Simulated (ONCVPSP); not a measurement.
Cutoff test, Mg, ONCV

```json
{"Element": "Mg", "Generator": "ONCVPSP 4.0.1", "Type": "optimised norm-conserving Vanderbilt (ONCV)", "Functional": "PBE", "Relativity": "scalar-relativistic", "Frozen core": "[Ne]", "Valence charge": "2", "Reference configuration": "3s1.75 3p0.25", "Partial waves": "3s: rc 2.75 bohr, ncon 5, nbas 8, qcut 2.5 1/bohr, 1 projector; 3p: rc 3.15 bohr, ncon 4, nbas 7, qcut 2.5 1/bohr, 2 projectors, debl 4 Ha; d scattering state at 0.32 Ha: rc 3.40 bohr, ncon 5, nbas 8, qcut 2.5 1/bohr, 2 projectors, debl 2.1 Ha", "Local potential": "polynomial inside 2.05 bohr (lpopt 5, dvloc0 0 Ha)", "Core correction": "Teter function, fcfact 1.75, rcfact 1.5"}
```

Task: For each optimised wave give the share of its norm inside rc, the residual kinetic energy above qcut (Ha) and the cutoffs (Ha) for errors of 10, 1, 0.1 and 0.01 mHa per electron.

Result:

| wave | norm inside rc | residual KE | 10 mHa | 1 mHa | 0.1 mHa | 0.01 mHa |
| --- | --- | --- | --- | --- | --- | --- |
| 3s | 0.442 | 1.3e-03 | 1.5 | 3.5 | 15.8 | 20.6 |
| 3p | 0.271 | 1.3e-05 | 0.6 | 1.2 | 1.6 | 3.7 |
| p projector 2 | 0.188 | 4.9e-01 | 20.0 | 25.1 | 37.0 | 60.8 |
| d projector 1 | 0.272 | 1.5e-03 | 1.8 | 3.5 | 14.4 | 18.5 |
| d projector 2 | 0.290 | 8.8e-01 | 9.2 | 22.1 | 25.6 | 28.3 |

The occupied waves need 3.5 Ha and 16 Ha for 1 and 0.1 mHa. The cutoffs count occupied waves only; projector 2 of the p channel, the hardest unoccupied one, needs 25 Ha at the loose tolerance. Note: no bound ghost flagged; GHOST(+) flagged for p at 94.9 eV, p at 592.8 eV.

Run time: the ONCVPSP run behind this took 2.8 s on one thread (processor not recorded).
